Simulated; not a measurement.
All-electron atom: Sg+ in [Rn] 5f12 6d5 7s2 (not the ground configuration).

Calculated with a radial shooting solver on a logarithmic mesh with Libxc functionals: scalar-relativistic Kohn-Sham, PBE, spin-unpolarised, spherical densities, finite nucleus; Fermi nuclear charge, rms radius 5.97 fm (estimated from 0.836 A^(1/3) + 0.57 fm).

Energy parts (hartree):
part                        energy
total                  -40451.7840
kinetic                 51247.8600
electron-nucleus      -105673.1048
Hartree                 14586.3643
exchange-correlation     -612.9035

Orbitals (lengths in bohr, moments of r in powers of bohr; r(max) is where P^2 peaks):
orbital  occ.  eigenvalue (hartree)    r(max)
1s          2             -6090.255  0.006076
2s          2             -1207.919   0.03813
2p          6             -941.7682   0.03432
3s          2             -319.1253    0.1094
3p          6             -247.4550    0.1161
3d         10             -198.6435   0.09578
4s          2             -88.69676    0.2424
4p          6             -65.43731    0.2667
4d         10             -46.83461    0.2692
4f         14             -28.77977    0.2282
5s          2             -22.16949    0.4873
5p          6             -14.55078    0.5511
5d         10              -7.94876    0.6089
6s          2              -3.97921    0.9871
6p          6              -2.03049     1.192
5f         12              -1.85528    0.6952
7s          2              -0.55726     2.346
6d          5              -0.52386     1.603

The highest occupied level is 6d at -14.255 eV. The density falls to 0.001 e/bohr^3 at r = 4.36 bohr.

The calculation behind this took 0.16 s (wall time) on one thread (processor not recorded).
